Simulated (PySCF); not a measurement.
Q: Give a PBE0-D3(BJ)/def2-SVP geometry of InChI=1S/C3H7ClGe/c4-5-2-1-3-5/h5H,1-3H2.

A: 
```
atom  x, y, z in Å
Cl1   -0.8985    1.1034   -2.8273
Ge2   -0.8632    0.7464   -0.6840
C3    -0.5396   -1.1058   -0.1056
C4     0.5504   -0.5436    0.8429
C5     0.8923    0.8262    0.2020
H6    -2.0451    1.5343   -0.0909
H7    -0.1079   -1.6734   -0.9442
H8    -1.3376   -1.7039    0.3548
H9     0.1245   -0.3881    1.8474
H10    1.4204   -1.2095    0.9685
H11    1.1413    1.6456    0.8900
H12    1.6864    0.7445   -0.5560
```

Orientation and origin are arbitrary. Atoms count from 1 in this order. The 4-membered ring Ge2–C3–C4–C5 has internal angles of 76.1° to 102.9°; it is puckered, 0.14 Å rms from its mean plane, widest ring torsion 21°. Ge2 (germanium bonded to 2 C, Cl and H) has angles from 76.1° to 119.7°.

Bonds between heavy atoms (Å): Cl1–Ge2 2.173, Ge2–C3 1.967, C3–C4 1.550, C4–C5 1.551, Ge2–C5 1.968.

Method: PBE0-D3(BJ)/def2-SVP geometry optimisation, gas phase (PySCF).

Point group: Cs (tolerance 0.08 Å). Stationary, but not proved a minimum. The numbers are those of one conformer (Cl1–Ge2–C3–C4 130°, Ge2–C3–C4–C5 -21°, C3–C4–C5–Ge2 21°, Cl1–Ge2–C5–C4 -130°).

Run time: the PBE0-D3(BJ)/def2-SVP geometry optimisation behind this (12 atoms in its input) needed 78 s of wall time on one thread of Arm Neoverse V1, with a peak memory of 0.5 GiB. The host was shared with other jobs, which can slow a run.
